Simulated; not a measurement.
An input meant for [SmF6]3- (SmF6³⁻) (charge -3, sextet; atoms displaced at random, 0.03 Å in each coordinate).

```yaml
crystal:
  periodic: [false, false, false]
  atoms:
    - {symbol: Sm, position_ang: [-0.062598, -0.017800, 0.042234]}
    - {symbol: F, position_ang: [-0.033626, -0.024460, 2.291350]}
    - {symbol: F, position_ang: [0.053562, 0.043984, -2.256357]}
    - {symbol: F, position_ang: [2.220461, 0.009997, 0.041647]}
    - {symbol: Xx, position_ang: [-2.283131, -0.073111, -0.066294]}
    - {symbol: F, position_ang: [-0.028926, 2.317282, 0.027164]}
    - {symbol: F, position_ang: [0.037437, -2.279233, 0.037328]}
basis:
  gaussian: {orbitals: x2c-TZVPPall}
total_charge: -3
magnetization: {spin_polarized: true, initial_magnetization: 5}
hamiltonian: {xc: {name: BLYP}}
scf: {omitted_lower_state_checks: [starts]}
```

```sh
$ dft run in.yaml --threads 4 --pin off --events-out ev --progress --plain --max-ram 8704MiB
```

Output, abridged:

```
Error: YAML parse error: error: line 8 column 16: `Xx` is not an element symbol (H … Og, case-exact)
 6 |     - {symbol: F, position_ang: [0.053562, 0.043984, -2.256357]}
 7 |     - {symbol: F, position_ang: [2.220461, 0.009997, 0.041647]}
 8 |     - {symbol: Xx, position_ang: [-2.283131, -0.073111, -0.066294]}
 9 |     - {symbol: F, position_ang: [-0.028926, 2.317282, 0.027164]}
10 |     - {symbol: F, position_ang: [0.037437, -2.279233, 0.037328]}
```

Q: What is wrong with this run?

A: An element symbol is wrong. The program refused the input.

The calculation behind this (7 atoms in its input) lasted 0.05 s of wall time on 4 threads of Intel Xeon 6975P-C. The host was shared, so the time is rough. The program was a development build.
